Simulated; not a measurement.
Species: Rn. Configuration: [Hg] 6p5 7f1 (not the ground configuration). Method: Dirac Kohn-Sham, PBE, spin-unpolarised, spherical densities, point nucleus; open shells fill j = l - 1/2 first; computed with a radial shooting solver on a logarithmic mesh with Libxc functionals.

Normalised radial functions P(r) = r R(r) (large component), r in bohr:

| r | 5d5/2 | 6p1/2 | 6p3/2 |
|---|---|---|---|
| 0.002288 | 0.0001 | 0.0135 | 0.0034 |
| 0.003386 | 0.0003 | 0.0207 | 0.0067 |
| 0.005011 | 0.0009 | 0.0320 | 0.0132 |
| 0.007415 | 0.0027 | 0.0495 | 0.0249 |
| 0.01097 | 0.0078 | 0.0745 | 0.0445 |
| 0.01624 | 0.0213 | 0.1049 | 0.0733 |
| 0.02384 | 0.0532 | 0.1286 | 0.1046 |
| 0.03529 | 0.1223 | 0.1188 | 0.1183 |
| 0.05222 | 0.2413 | 0.0382 | 0.0742 |
| 0.07729 | 0.3728 | -0.1056 | -0.0477 |
| 0.1144 | 0.3663 | -0.1811 | -0.1607 |
| 0.1693 | 0.0327 | -0.0139 | -0.0765 |
| 0.2505 | -0.4723 | 0.2432 | 0.1789 |
| 0.3708 | -0.4804 | 0.1043 | 0.1706 |
| 0.5487 | 0.2903 | -0.3308 | -0.2196 |
| 0.8056 | 1.0195 | -0.2693 | -0.3283 |
| 1.192 | 0.9652 | 0.3760 | 0.1771 |
| 1.764 | 0.4520 | 0.7851 | 0.6818 |
| 2.611 | 0.1068 | 0.6014 | 0.6602 |
| 3.864 | 0.0106 | 0.2279 | 0.3169 |
| 5.719 | 0.0003 | 0.0394 | 0.0740 |
| 8.464 | 0.0000 | 0.0023 | 0.0066 |
| 12.53 | 0.0000 | 0.0000 | 0.0002 |
| 18.54 | 0.0000 | 0.0000 | 0.0000 |
| 27.22 | 0.0000 | 0.0000 | 0.0000 |
| 40.28 | 0.0000 | 0.0000 | 0.0000 |
| 59.61 | 0.0000 | 0.0000 | 0.0000 |
| 88.22 | 0.0000 | 0.0000 | 0.0000 |
| 130.6 | 0.0000 | 0.0000 | 0.0000 |

5d5/2: eigenvalue -52.375 eV, 2 radial nodes at r = 0.174, 0.486 bohr, <r> = 1.09 bohr, 90 % of the charge inside 1.62 bohr. 6p1/2: eigenvalue -17.791 eV, 4 radial nodes at r = 0.0585, 0.173, 0.407, 0.966 bohr, <r> = 2.15 bohr, 90 % of the charge inside 3.15 bohr. 6p3/2: eigenvalue -13.857 eV, 4 radial nodes at r = 0.0677, 0.191, 0.448, 1.07 bohr, <r> = 2.44 bohr, 90 % of the charge inside 3.59 bohr.

Empty levels of this run are not shown, since the potential may be unsettled where no density lies.

Time and hardware: the run behind this needed 0.28 s on one thread (processor not recorded).
